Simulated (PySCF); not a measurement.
`O=C[C@@H]1CCC[Si@@H]1F`, C$_{5}$H$_{9}$FOSi

Geometry (Å), atoms numbered from 1 in this order:
```xyz
17

O     1.3608   -1.5452   -1.5671
C     1.7623   -0.6274   -0.9040
C     1.1125   -0.0837    0.3164
C     0.0054   -0.9989    0.8554
C    -1.2738   -0.7341    0.0637
C    -1.5282    0.7811    0.0375
Si    0.1962    1.5482   -0.1314
F     0.5286    2.0124   -1.6429
H     2.6854   -0.0812   -1.1863
H     1.8894    0.0949    1.0607
H    -0.1613   -0.7800    1.9122
H     0.3018   -2.0445    0.7594
H    -1.1316   -1.0985   -0.9541
H    -2.1190   -1.2682    0.4998
H    -2.0017    1.0897    0.9701
H    -2.2103    1.0484   -0.7678
H     0.5765    2.6993    0.6684
```

The calculation used PySCF, TDDFT CAM-B3LYP/def2-SVPD circular dichroism and optical rotation, one conformer, gas phase. Geometry: GFN2-xTB.

The molecule is flexible and this is one conformer; a measurement averages over conformers.

(1) Draw the ECD and absorption spectra from the lowest 16 states, each a Gaussian of half-width 0.25 eV at 1/e height.

Answers

(1) 
```
E (eV)  λ (nm)  Δε (L mol⁻¹ cm⁻¹)  ε (L mol⁻¹ cm⁻¹)
  3.93     316              -0.13              1.15
  4.03     308              -0.57              4.86
  4.13     300              -1.74              14.9
  4.23     293              -3.88              33.1
  4.33     286              -6.27              53.5
  4.43     280              -7.36              62.8
  4.53     274              -6.27              53.5
  4.63     268              -3.88              33.1
  4.73     262              -1.74              14.9
  4.83     257              -0.57              4.86
  4.93     252              -0.13              1.15
  5.03     247              -0.02             0.198
  5.13     242               0.00                 0
  5.23     237               0.00                 0
  5.33     233               0.00                 0
  5.43     228               0.00                 0
  5.53     224               0.00                 0
  5.63     220               0.00                 0
  5.73     216               0.00                 0
  5.83     213               0.00                 0
  5.93     209               0.00                 0
  6.03     206               0.00                 0
  6.13     202               0.00             0.172
  6.23     199               0.00              1.94
  6.33     196              -0.04              15.9
  6.43     193              -0.24              95.3
  6.53     190              -1.03               415
  6.63     187              -3.25              1320
  6.73     184              -7.56              3070
  6.83     182             -12.89              5250
  6.93     179             -16.21              6670
  7.03     176             -14.95              6350
  7.13     174              -9.30              4630
  7.23     172              -0.81              2770
  7.33     169             +10.42              1710
  7.43     167             +25.49              1660
  7.53     165             +42.35              2330
  7.63     163             +51.96              3220
  7.73     160             +43.16              3970
  7.83     158             +15.25              4520
  7.93     156             -17.58              4960
  8.03     154             -37.52              5350
  8.13     153             -36.26              5940
  8.23     151             -16.79              6970
  8.33     149             +10.96              8270
  8.43     147             +34.75              9170
  8.53     145             +47.82              8900
  8.63     144             +53.43              7310
```
Δε uses R in velocity form, ε uses f in length form. Only the states computed contribute, so the short-wavelength end is incomplete.

Run time: the PySCF run behind this (17 atoms in its input) took 2.5 min of wall time on one thread of Arm Neoverse V1, with a peak memory of 1.1 GiB. The host was shared with other jobs.
